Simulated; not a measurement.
Coupled-cluster diagnostics for AlCl2(CN) (AlCNCl₂).

Geometry of the singlet (r2SCAN-D4/def2-SVP):

```xyz
5

Al   -0.059    0.564   -0.188
Cl   -1.459    0.995   -1.660
Cl    1.143    2.035    0.651
C     0.130   -1.246    0.415
N     0.245   -2.347    0.782
```

Correlated methods freeze 17 core orbitals.

**Question.** Estimate the CCSD(T) correlation energy, the shares of MP2 and (T), T1 and the reference's ⟨S²⟩ for: charge 0, singlet, own geometry in def2-TZVPP; and the rough time on 4 threads of Arm Neoverse V1 on a shared host.

**Answer.** 
| state | basis | correlation (eV) | MP2 share (%) | (T) share (%) | T1 | ⟨S²⟩ (pure) | wall time |
| --- | --- | --- | --- | --- | --- | --- | --- |
| charge 0, singlet, own geometry | def2-TZVPP | -22.924 | 91.5 | 4.7 | 0.012 | 0.00 (0.00) | 33 s |
Customary marks for T1 are 0.02 (closed shells), 0.045 (open shells) and about 0.05 (3d metals). T1 stays under 0.02 throughout.
